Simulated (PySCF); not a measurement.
C2H12GeOSi2.
Z-matrix (Å and degrees, PBE0-D3(BJ)/def2-SVP geometry), rows numbered from 1:
```
C 
C   1  1.5099
O   2  1.4089  1  109.31
Si  3  1.6730  2  125.03  1  -178.48
Si  4  2.3451  3  102.45  2  -177.89
Ge  5  2.3848  4  105.23  3    -3.87
H   1  1.1004  2  110.77  3  -179.40
H   1  1.1002  2  110.36  3   -59.14
H   1  1.1002  2  110.42  3    60.27
H   2  1.1077  1  110.18  3  -121.25
H   2  1.1075  1  110.28  3   121.17
H   4  1.4999  3  110.52  2   -57.03
H   4  1.4999  3  110.53  2    61.56
H   5  1.4971  4  111.45  3  -123.81
H   5  1.4972  4  111.25  3   115.50
H   6  1.5431  5  110.55  4  -178.71
H   6  1.5382  5  110.14  4   -58.94
H   6  1.5379  5  110.06  4    61.58
```

The closed-shell ground state was solved at several levels (PySCF, density fitting, gas phase). The calculation is non-relativistic and has no spin–orbit coupling, an omission that weighs most on germanium.

```json
{"level": "B97-2/pcSseg-1", "basis functions": "200", "total energy (Eh)": "-2814.9275", "HOMO (eV)": "-7.59", "LUMO (eV)": "-0.45", "gap (eV)": "7.14", "dipole (D)": "1.38"}
{"level": "B3LYP/def2-SVPD", "basis functions": "245", "total energy (Eh)": "-2814.2151", "HOMO (eV)": "-7.54", "LUMO (eV)": "-0.73", "gap (eV)": "6.81", "dipole (D)": "1.26"}
```

Task: What might PBE0/pcSseg-1 (200 basis functions) give for the same quantities?

Result: Total energy -2813.7202 Eh, HOMO -7.82 eV, LUMO -0.47 eV, gap 7.35 eV, dipole 1.38 D.

Task: Over all these levels, which gives the widest orbital gap and which the narrowest?

Result: PBE0/pcSseg-1 (global hybrid, 25 % exact exchange) has the widest, 7.35 eV, and B3LYP/def2-SVPD (global hybrid, 20 % exact exchange) the narrowest, 6.81 eV. Functional and basis both differ between the two, so the spread mixes both effects.

Task: How far do the dipole and the HOMO energy spread over the levels?

Result: The dipole runs from 1.26 to 1.38 D (mean 1.34 D) and the HOMO from -7.82 to -7.54 eV.

One conformer stands for the species.

Wall times with 18 atoms in the input: B97-2/pcSseg-1 NMR shielding, 33 s; PBE0/pcSseg-1 NMR shielding, 55 s; TDDFT B3LYP/def2-SVPD, 6.4 min. They ran on one thread of Arm Neoverse V1. The times give a sense of scale, and aren't a controlled comparison. The hosts were shared with other jobs.
